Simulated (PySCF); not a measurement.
**Finite-field polarisability of Bi⁺ (bismuth, charge +1)**

[Xe] 4f14 5d10 6s2 6p2, high-spin 3P determinant. Calculation: PySCF 2.14, in aug-cc-pwCVDZ-PP with ECP60MDF (6s5p4d1f, 48 functions); scalar relativity through the core potential. Frozen: 5s2 5p6 5d10. Energy changes in a uniform field (μhartree):

| axis | F (au) | HF | MP2 | CCSD | CCSD(T) |
| --- | --- | --- | --- | --- | --- |
| x | 0.0029 | -102.540 | -100.837 | -100.126 | -100.164 |
| x | 0.0058 | -410.184 | -403.375 | -400.530 | -400.684 |
| y | 0.0026 | -99.612 | -98.775 | -98.331 | -98.383 |
| y | 0.0052 | -398.630 | -395.283 | -393.507 | -393.715 |

By symmetry the remaining axis equals y.

Problem. Derive α along x at CCSD(T) from the two fields.

Solution. With ΔE = −αF²/2 − γF⁴/24, α = −(16 ΔE(F) − ΔE(2F))/(6F²) = 23.82 bohr³.

Problem. And the mean polarisability at each level?

Solution. The components xx, yy, zz at CCSD(T) are 23.82, 29.10, 29.10, the third axis being equal by symmetry to one of the two computed. Means: HF 27.77, MP2 27.47, CCSD 27.33, CCSD(T) 27.34 bohr³.

Spin-orbit coupling is strong in this species (close to jj coupling), so the high-spin LS determinant is a model state, not a physical level.

A double-zeta set is small for polarisabilities.
